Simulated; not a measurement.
Which is lower?

The two ends of one reaction step of C$_{2}$H$_{8}$SSi, closed shell (PBE0-D4/def2-TZVP).

A:

```xyz
12
angstrom
Si -0.0429 0.5002 -0.0914
C 1.1523 0.1029 1.2841
C -1.2689 -0.8786 -0.3723
H -0.7872 1.7529 0.2188
S 1.1784 0.8232 -1.8309
H 1.7278 -0.7964 1.0513
H 1.8519 0.9251 1.4473
H 0.6102 -0.0729 2.2169
H -1.8788 -1.0342 0.5225
H -0.7529 -1.8125 -0.6067
H -1.9413 -0.6453 -1.2010
H 0.1514 1.1354 -2.6384
```

B:

```
atom    x (Å)    y (Å)    z (Å)
 Si1  -0.6701   0.6297   0.4804
  C2   0.9528   0.0614   1.3411
  C3  -1.2282  -1.0724  -0.2188
  H4   1.0581   2.2876  -1.3390
  S5   0.6206   1.0510  -1.6312
  H6   1.5381  -0.6894   0.8008
  H7   1.6040   0.8984   1.6086
  H8   0.6393  -0.3961   2.2884
  H9  -1.6812  -1.6040   0.6282
 H10  -0.4284  -1.7111  -0.6070
 H11  -2.0126  -0.9810  -0.9754
 H12  -0.3923   1.5257  -2.3760
```

Program: an electronic-structure code. Basis: def2-TZVPP. Cores are frozen in the correlated methods. B3LYP uses VWN-RPA correlation.

(1) Which structure is lower at CCSD(T), and by how much? (To be estimated.)

T1 diagnostic: at most 0.012.

## Answers

(1) By the calculation: A, by 256.0 kJ/mol (electronic energy, against the other). By their contacts, A is C₂H₈SSi (C[SiH](C)S) and B is C₂H₈SSi ([CH3][Si]([CH3])[SH2]).

All methods give the same order:

```
      method  E(B) − E(A) (kJ/mol)
       SPW92                 242.2
      PBE-D4                 239.9
     BLYP-D4                 235.2
   r2SCAN-D4                 263.7
      B97M-V                 261.3
     PBE0-D4                 255.7
    B3LYP-D4                 249.9
  r2SCAN0-D4                 269.9
    BHLYP-D4                 266.5
CAM-B3LYP-D4                 260.8
     wB97X-V                 266.7
     wB97M-V                 252.8
      B2PLYP                 259.5
    PBE-QIDH                 269.7
  RPA on PBE                 244.9
          HF                 284.1
         MP2                 267.3
        CCSD                 259.9
     CCSD(T)                 256.0
```

Labels in which every atom is bracketed show which atoms are joined, not bond orders.

For scale, one of the runs: CCSD(T)/def2-TZVPP, 258 basis functions (an equivalent command: `dft run in.yaml --threads 4`). The run took 110 s on 4 CPU threads (shared host), with 5.6 GiB of host memory at its peak.
